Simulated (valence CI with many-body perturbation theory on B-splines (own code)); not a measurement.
**Forbidden lines of Sg²⁵⁺**

Computed by configuration interaction combined with many-body perturbation theory (CI+MBPT): three valence electrons over a frozen Dirac-Fock core [Xe] 4f14 5d10, a basis of 8 s, 8 p, 9 d, 9 f, 6 g, 3 h, 2 i functions for each j, with the one-electron correlation potential Σ1, the two-electron term Σ2, the three-electron term Σ3, Breit, model QED; selected CI, second order for the rest (own B-spline code, finite nucleus).

No measured levels were compared; by estimate terms of the open shell hold to a few per cent of their energy, and close levels can change places; configurations with another count of f electrons can be misplaced by thousands of cm⁻¹. Core correlation moves these levels by up to 13000 cm⁻¹, and in measured spectra 5 to 20 % of such shifts remained as error; rates that hang on mixing are uncertain with them. The start configuration was taken from a lighter ion of the sequence.

Lines 1 to 50 of 59 in falling wavelength, among levels below 24.106 eV, chosen from the decays that carry over 1 % of a level's rate. Wavelengths and rates use the calculated energies, so an error of 2000 cm⁻¹ moves a line at 819.1 nm by 16 % and its rate by three times that or more. Electric multipoles are in the length gauge, E1 and E2 with the static RPA response of the core. S is in atomic units (e²a₀⁴ for E2 and M2, e²a₀⁶ for E3), for M1 in squared Bohr magnetons. Weak lines are less certain than strong ones. Lines between different terms over intervals too small for the method are left out, as are lines whose strength nearly cancels. The highest levels of a list are the least certain.

Levels are named by their leading jj configuration (3d3/2^4 stands for four electrons in 3d with j = 3/2), which in mixed levels can hold well under half, so a name can repeat and another be missing. Letters in brackets count levels of one name in rising energy.

```csv
λ vac (nm),Upper,Lower,Type,A (s⁻¹),S (a.u.)
1211,(5f5/2^2 6s) J=9/2,(5f5/2^2 6s) J=7/2,M1,1.39e+01,9.14e+00
819.1,(5f5/2^2 5f7/2) J=15/2,(5f5/2^2 5f7/2) J=13/2,M1,2.21e+01,7.20e+00
509.2,(5f5/2^2 5f7/2) J=13/2,(5f5/2^2 5f7/2) J=11/2 [a],M1,1.72e+02,1.18e+01
491.5,(5f5/2 5f7/2 6s) J=11/2 [b],(5f5/2 5f7/2 6s) J=9/2 [b],M1,2.56e+01,1.35e+00
432.7,(5f5/2 5f7/2 6s) J=13/2,(5f5/2 5f7/2 6s) J=11/2 [a],M1,2.37e+02,9.99e+00
423.7,(5f7/2^2 6s) J=13/2,(5f5/2 5f7/2 6s) J=11/2 [b],M1,3.95e+01,1.56e+00
412.2,(5f5/2 5f7/2^2) J=17/2,(5f5/2 5f7/2^2) J=15/2,M1,8.73e+01,4.08e+00
338.5,(5f5/2 5f7/2 6s) J=11/2 [b],(5f5/2 5f7/2 6s) J=9/2 [a],M1,5.82e+01,1.00e+00
330.2,(5f5/2 5f7/2 6s) J=7/2 [a],(5f5/2^2 6s) J=5/2,M1,5.57e+02,5.95e+00
323.0,(5f5/2 5f7/2^2) J=13/2 [a],(5f5/2^2 5f7/2) J=13/2,M1,2.42e+02,4.23e+00
312.5,(5f7/2^2 6s) J=11/2,(5f5/2 5f7/2 6s) J=11/2 [b],M1,2.18e+02,2.96e+00
311.0,(5f5/2^2 5f7/2) J=7/2 [b],(5f5/2^3) J=5/2,M1,9.55e+02,8.51e+00
309.6,(5f5/2 5f7/2^2) J=15/2,(5f5/2^2 5f7/2) J=15/2,M1,5.36e+02,9.44e+00
300.2,(5f7/2^2 6s) J=13/2,(5f5/2 5f7/2 6s) J=13/2,M1,2.64e+02,3.70e+00
294.0,(5f5/2^2 6s) J=1/2,(5f5/2^2 6s) J=5/2,E2,4.06e-01,1.59e-01
275.3,(5f5/2^2 5f7/2) J=5/2 [a],(5f5/2^3) J=3/2,M1,8.43e+02,3.91e+00
273.8,(5f5/2^2 5f7/2) J=3/2 [a],(5f5/2^3) J=3/2,M1,7.76e+02,2.36e+00
268.1,(5f5/2 5f7/2 6s) J=11/2 [a],(5f5/2^2 6s) J=9/2,M1,1.46e+03,1.25e+01
267.8,(5f7/2^2 6s) J=9/2,(5f5/2 5f7/2 6s) J=7/2 [b],M1,3.88e+02,2.77e+00
261.7,(5f5/2^2 5f7/2) J=11/2 [a],(5f5/2^3) J=9/2,M1,1.78e+03,1.42e+01
247.8,(5f5/2^2 6s) J=1/2,(5f5/2^2 6s) J=3/2,M1,3.61e+00,4.08e-03
247.8,(5f5/2^2 6s) J=1/2,(5f5/2^2 6s) J=3/2,E2,7.79e-01,1.30e-01
246.7,(5f5/2 5f7/2 6s) J=1/2,(5f5/2^2 6s) J=1/2,M1,4.98e+02,5.55e-01
246.4,(5f5/2 5f7/2 6s) J=9/2 [a],(5f5/2^2 6s) J=9/2,M1,7.33e+01,4.07e-01
245.3,(5f7/2^3) J=15/2,(5f5/2 5f7/2^2) J=15/2,M1,8.65e+02,7.57e+00
240.8,(5f7/2^2 6s) J=9/2,(5f5/2 5f7/2 6s) J=9/2 [b],M1,5.79e+02,2.99e+00
238.4,(5f5/2 5f7/2 6s) J=7/2 [b],(5f5/2^2 6s) J=5/2,M1,3.44e+02,1.38e+00
224.7,(5f5/2 5f7/2^2) J=15/2,(5f5/2^2 5f7/2) J=13/2,M1,8.37e+02,5.63e+00
219.8,(5f5/2 5f7/2 6s) J=5/2 [a],(5f5/2^2 6s) J=3/2,M1,1.08e+03,2.54e+00
218.2,(5f7/2 6s^2) J=7/2,(5f5/2 6s^2) J=5/2,M1,1.11e+03,3.44e+00
213.4,(5f5/2 5f7/2^2) J=3/2 [a],(5f5/2^2 5f7/2) J=3/2 [a],M1,1.94e+03,2.80e+00
208.5,(5f5/2 5f7/2^2) J=9/2 [a],(5f5/2^2 5f7/2) J=9/2 [a],M1,1.60e+03,5.37e+00
204.8,(5f5/2 5f7/2 6s) J=9/2 [a],(5f5/2^2 6s) J=7/2,M1,1.23e+03,3.90e+00
204.1,(5f7/2^2 6s) J=9/2,(5f5/2 5f7/2 6s) J=7/2 [a],M1,7.03e+02,2.21e+00
200.9,(5f5/2 5f7/2 6s) J=9/2 [b],(5f5/2^2 6s) J=9/2,M1,4.78e+02,1.44e+00
198.2,(5f7/2^2 6s) J=7/2,(5f5/2 5f7/2 6s) J=5/2 [a],M1,1.09e+03,2.51e+00
197.8,(5f5/2 5f7/2 6s) J=7/2 [a],(5f5/2^2 6s) J=7/2,M1,1.89e+02,4.33e-01
197.7,(5f5/2 5f7/2^2) J=13/2 [a],(5f5/2^2 5f7/2) J=11/2 [a],M1,2.73e+03,1.09e+01
193.7,(5f5/2^2 5f7/2) J=9/2 [a],(5f5/2^3) J=9/2,M1,1.22e+03,3.28e+00
191.1,(5f7/2^2 6s) J=11/2,(5f5/2 5f7/2 6s) J=9/2 [b],M1,7.44e+02,2.31e+00
190.1,(5f5/2 5f7/2^2) J=11/2 [a],(5f5/2^2 5f7/2) J=9/2 [a],M1,9.60e+02,2.94e+00
184.1,(5f7/2^3) J=15/2,(5f5/2 5f7/2^2) J=13/2 [a],M1,2.32e+03,8.57e+00
181.5,(5f5/2 5f7/2 6s) J=5/2 [b],(5f5/2^2 6s) J=5/2,M1,9.54e+02,1.27e+00
180.1,(5f5/2^2 5f7/2) J=1/2,(5f5/2^3) J=3/2,M1,9.36e+02,4.05e-01
177.2,(5f7/2^2 6s) J=13/2,(5f5/2 5f7/2 6s) J=11/2 [a],M1,1.51e+03,4.36e+00
176.8,(5f5/2 5f7/2^2) J=17/2,(5f5/2^2 5f7/2) J=15/2,M1,7.54e+02,2.78e+00
172.3,(5f5/2 5f7/2 6s) J=9/2 [b],(5f5/2^2 6s) J=7/2,M1,6.95e+02,1.32e+00
168.6,(5f7/2^2 6s) J=7/2,(5f5/2 5f7/2 6s) J=7/2 [a],M1,5.95e+02,8.46e-01
163.8,(5f5/2^2 5f7/2) J=7/2 [a],(5f5/2^3) J=9/2,M1,2.71e+02,3.53e-01
162.9,(5f5/2 5f7/2 6s) J=3/2 [a],(5f5/2^2 6s) J=3/2,M1,7.50e+02,4.81e-01
```

Time and hardware: the run behind this needed 3 min (wall time) on one thread of Arm Neoverse V1. The host was shared with other jobs, which can slow a run.
